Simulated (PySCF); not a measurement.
C3H9Ge, charge +1, quintet, at a GFN2-xTB geometry of the parent state (a state made from the parent by changing its charge; the spin is typed, not shown lowest); PySCF with DF-CAMB3LYP/6-31G**.

Here is a job for PySCF.
```python
from pyscf import gto, scf, dft

mol = gto.Mole()
mol.atom = '''
    C     2.24179960    0.95467985   -0.30867039
    C     1.59912706   -0.22662882    0.25093381
    C     0.60594374   -0.20521044    1.20547533
    Ge   -1.02886502   -0.15190208   -0.23707568
    H     3.30600160    0.91695911   -0.05305008
    H     1.82214256    1.88668458    0.06494793
    H     2.22196757    0.92946703   -1.40174215
    H     1.93871457   -1.18624272   -0.12979799
    H     0.38988272   -1.11917883    1.75162660
    H     0.44296562    0.71536734    1.76117375
    H    -0.86239139   -1.33011980   -1.14172615
    H    -0.87414516    1.17737129   -0.90595940
    H    -2.14267976   -0.26648479    0.75451655
'''
mol.basis = '6-31g**'
mol.charge = 1
mol.spin = 4
mol.verbose = 4
mol.build()

mf = dft.UKS(mol)
mf.xc = 'camb3lyp'
mf = mf.density_fit(auxbasis='def2-universal-jkfit')
mf.kernel()
mf.analyze()
```

Q: Write the output that PySCF gives for this input, abridged.

A: 
```
PySCF version 2.14.0

[INPUT] verbose = 4
[INPUT] num. atoms = 13
[INPUT] num. electrons = 58
[INPUT] charge = 1
[INPUT] spin (= nelec alpha-beta = 2S) = 4
[INPUT] symmetry False subgroup None
[INPUT] Mole.unit = angstrom
[INPUT] Symbol           X                Y                Z      unit          X                Y                Z       unit  Magmom
[...]
nuclear repulsion = 262.18696576661
number of shells = 57
number of NR pGTOs = 239
number of NR cGTOs = 119
basis = 6-31g**
ecp = {}

******** <class 'pyscf.df.df_jk.DFUKS'> ********
method = DFUKS
initial guess = minao
damping factor = 0
level_shift factor = 0
DIIS = <class 'pyscf.scf.diis.CDIIS'>
diis_start_cycle = 1
diis_space = 8
diis_damp = 0
SCF conv_tol = 1e-09
SCF conv_tol_grad = None
SCF max_cycles = 50
direct_scf = False
number electrons alpha = 31  beta = 27
XC library pyscf.dft.libxc version 7.1.2
    S. Lehtola, C. Steigemann, M. J. T. Oliveira, and M. A. L. Marques,  SoftwareX 7, 1–5 (2018)
XC functionals = camb3lyp
    T. Yanai, D. P. Tew, and N. C. Handy,  Chem. Phys. Lett. 393, 51 (2004)
radial grids:
    Treutler-Ahlrichs [JCP 102, 346 (1995); DOI:10.1063/1.469408] (M4) radial grids

becke partition: Becke, JCP 88, 2547 (1988); DOI:10.1063/1.454033
pruning grids: <function nwchem_prune>
grids dens level: 3
symmetrized grids: False
atomic radii adjust function: <function treutler_atomic_radii_adjust>
small_rho_cutoff = 0
Set gradient conv threshold to 3.16228e-05
tot grids = 151272
******** <class 'pyscf.df.df.DF'> ********
auxbasis = def2-universal-jkfit
Create RSH-DF object <pyscf.df.df.DF object> for omega=0.33
******** <class 'pyscf.df.df.DF'> ********
auxbasis = auxmol.basis = def2-universal-jkfit
init E= -2196.07017863913

cycle= 1 E= -2195.67078017518  delta_E= 0.399  |g|= 0.346  |ddm|= 2.81

cycle= 2 E= -2195.69873020459  delta_E= -0.028  |g|= 0.348  |ddm|= 0.985

cycle= 3 E= -2195.73043661936  delta_E= -0.0317  |g|= 0.035  |ddm|= 0.274

cycle= 4 E= -2195.73215895851  delta_E= -0.00172  |g|= 0.0184  |ddm|= 0.124

cycle= 5 E= -2195.73271184022  delta_E= -0.000553  |g|= 0.0116  |ddm|= 0.0724

cycle= 6 E= -2195.7330284216  delta_E= -0.000317  |g|= 0.00468  |ddm|= 0.0524

cycle= 7 E= -2195.73320717493  delta_E= -0.000179  |g|= 0.00434  |ddm|= 0.0409

cycle= 8 E= -2195.73329860591  delta_E= -9.14e-05  |g|= 0.00291  |ddm|= 0.0238

cycle= 9 E= -2195.73338692655  delta_E= -8.83e-05  |g|= 0.00223  |ddm|= 0.0262

cycle= 10 E= -2195.7334465759  delta_E= -5.96e-05  |g|= 0.00203  |ddm|= 0.0194

cycle= 11 E= -2195.73347866122  delta_E= -3.21e-05  |g|= 0.00197  |ddm|= 0.0112

cycle= 12 E= -2195.73352138682  delta_E= -4.27e-05  |g|= 0.002  |ddm|= 0.0156

cycle= 13 E= -2195.73345814822  delta_E= 6.32e-05  |g|= 0.00197  |ddm|= 0.0236

cycle= 14 E= -2195.73335381619  delta_E= 0.000104  |g|= 0.00188  |ddm|= 0.0409

cycle= 15 E= -2195.73326934555  delta_E= 8.45e-05  |g|= 0.00184  |ddm|= 0.0335

cycle= 16 E= -2195.73326646824  delta_E= 2.88e-06  |g|= 0.00178  |ddm|= 0.00182

cycle= 17 E= -2195.73307478531  delta_E= 0.000192  |g|= 0.0027  |ddm|= 0.097

cycle= 18 E= -2195.73293488249  delta_E= 0.00014  |g|= 0.00632  |ddm|= 0.0994

cycle= 19 E= -2195.73301646355  delta_E= -8.16e-05  |g|= 0.00372  |ddm|= 0.0577

cycle= 20 E= -2195.73304433474  delta_E= -2.79e-05  |g|= 0.00367  |ddm|= 0.0267

cycle= 21 E= -2195.73304291148  delta_E= 1.42e-06  |g|= 0.00435  |ddm|= 0.00538

cycle= 22 E= -2195.73304510798  delta_E= -2.2e-06  |g|= 0.00357  |ddm|= 0.00519

cycle= 23 E= -2195.73303213795  delta_E= 1.3e-05  |g|= 0.00141  |ddm|= 0.0256

cycle= 24 E= -2195.73298767927  delta_E= 4.45e-05  |g|= 0.003  |ddm|= 0.0502

cycle= 25 E= -2195.73301403217  delta_E= -2.64e-05  |g|= 0.00101  |ddm|= 0.0359

cycle= 26 E= -2195.73300178654  delta_E= 1.22e-05  |g|= 0.000322  |ddm|= 0.022

cycle= 27 E= -2195.73299293236  delta_E= 8.85e-06  |g|= 0.000393  |ddm|= 0.024

cycle= 28 E= -2195.73299148365  delta_E= 1.45e-06  |g|= 0.000206  |ddm|= 0.00794

[...]
converged SCF energy = -2195.73299061672  <S^2> = 6.0141  2S+1 = 5.0056368
Total Energy =                       -2195.732990616720144
[...]
spin_pop of  3 Ge 4py       0.30749
spin_pop of  3 Ge 4pz       0.19961
spin_pop of  3 Ge 5px       0.01874
spin_pop of  3 Ge 5py       0.01324
spin_pop of  3 Ge 5pz       0.00743
spin_pop of  3 Ge 3dxy     -0.00017
spin_pop of  3 Ge 3dyz      0.00054
spin_pop of  3 Ge 3dz^2    -0.00010
spin_pop of  3 Ge 3dxz      0.00006
spin_pop of  3 Ge 3dx2-y2   -0.00022
spin_pop of  3 Ge 4dxy      0.00045
spin_pop of  3 Ge 4dyz      0.00325
spin_pop of  3 Ge 4dz^2     0.00236
spin_pop of  3 Ge 4dxz      0.01142
spin_pop of  3 Ge 4dx2-y2    0.00202
spin_pop of  3 Ge 5dxy      0.00023
spin_pop of  3 Ge 5dyz      0.00091
spin_pop of  3 Ge 5dz^2     0.00153
spin_pop of  3 Ge 5dxz      0.00519
spin_pop of  3 Ge 5dx2-y2    0.00081
spin_pop of  4 H 1s        0.06183
spin_pop of  4 H 2s        0.00052
spin_pop of  4 H 2px       0.00005
spin_pop of  4 H 2py       0.00008
spin_pop of  4 H 2pz       0.00001
spin_pop of  5 H 1s        0.00710
spin_pop of  5 H 2s        0.00016
spin_pop of  5 H 2px       0.00001
spin_pop of  5 H 2py       0.00001
spin_pop of  5 H 2pz       0.00003
spin_pop of  6 H 1s        0.05415
spin_pop of  6 H 2s        0.00056
spin_pop of  6 H 2px       0.00000
spin_pop of  6 H 2py       0.00005
spin_pop of  6 H 2pz       0.00006
spin_pop of  7 H 1s       -0.01418
spin_pop of  7 H 2s        0.00046
spin_pop of  7 H 2px       0.00029
spin_pop of  7 H 2py      -0.00004
spin_pop of  7 H 2pz       0.00020
spin_pop of  8 H 1s        0.01029
spin_pop of  8 H 2s        0.00077
spin_pop of  8 H 2px       0.00014
spin_pop of  8 H 2py       0.00002
spin_pop of  8 H 2pz       0.00004
spin_pop of  9 H 1s        0.01935
spin_pop of  9 H 2s        0.00080
spin_pop of  9 H 2px       0.00019
spin_pop of  9 H 2py       0.00006
spin_pop of  9 H 2pz       0.00006
spin_pop of  10 H 1s        0.32066
spin_pop of  10 H 2s        0.00285
spin_pop of  10 H 2px       0.00077
spin_pop of  10 H 2py       0.00080
spin_pop of  10 H 2pz       0.00095
spin_pop of  11 H 1s        0.32098
spin_pop of  11 H 2s        0.00284
spin_pop of  11 H 2px       0.00063
spin_pop of  11 H 2py       0.00111
spin_pop of  11 H 2pz       0.00066
spin_pop of  12 H 1s        0.06874
spin_pop of  12 H 2s        0.00263
spin_pop of  12 H 2px       0.00033
spin_pop of  12 H 2py       0.00001
spin_pop of  12 H 2pz       0.00022
 ** Mulliken Spin Density (per atom)  **
spin density of  0 C =     -0.00647
spin density of  1 C =      0.93478
spin density of  2 C =      0.95909
spin density of  3 Ge =      1.24535
spin density of  4 H =      0.06249
spin density of  5 H =      0.00731
spin density of  6 H =      0.05482
spin density of  7 H =     -0.01327
spin density of  8 H =      0.01128
spin density of  9 H =      0.02046
spin density of  10 H =      0.32603
spin density of  11 H =      0.32622
spin density of  12 H =      0.07193
 ** Mulliken pop alpha/beta on meta-lowdin orthogonal AOs **
 ** Mulliken pop       alpha | beta **
In total            31.00000 | 27.00000
 ** Mulliken atomic charges   ( Nelec_alpha | Nelec_beta ) **
charge of  0C =     -0.31011  (     3.15182      3.15829 )
charge of  1C =     -0.11940  (     3.52709      2.59231 )
charge of  2C =     -0.22743  (     3.59326      2.63417 )
charge of  3Ge =      0.29753  (    16.47391     15.22856 )
charge of  4H =      0.16216  (     0.45017      0.38767 )
charge of  5H =      0.12488  (     0.44121      0.43390 )
charge of  6H =      0.15396  (     0.45043      0.39561 )
charge of  7H =      0.14284  (     0.42194      0.43521 )
charge of  8H =      0.17299  (     0.41914      0.40786 )
charge of  9H =      0.17167  (     0.42439      0.40394 )
charge of  10H =      0.20488  (     0.56057      0.23454 )
charge of  11H =      0.20059  (     0.56281      0.23660 )
charge of  12H =      0.02542  (     0.52325      0.45132 )

WARN: System has nonzero charge 1; the dipole moment is origin-dependent.
Location of origin: [0. 0. 0.]

Dipole moment(X, Y, Z, Debye):  0.71951, -0.08510,  0.05991
```
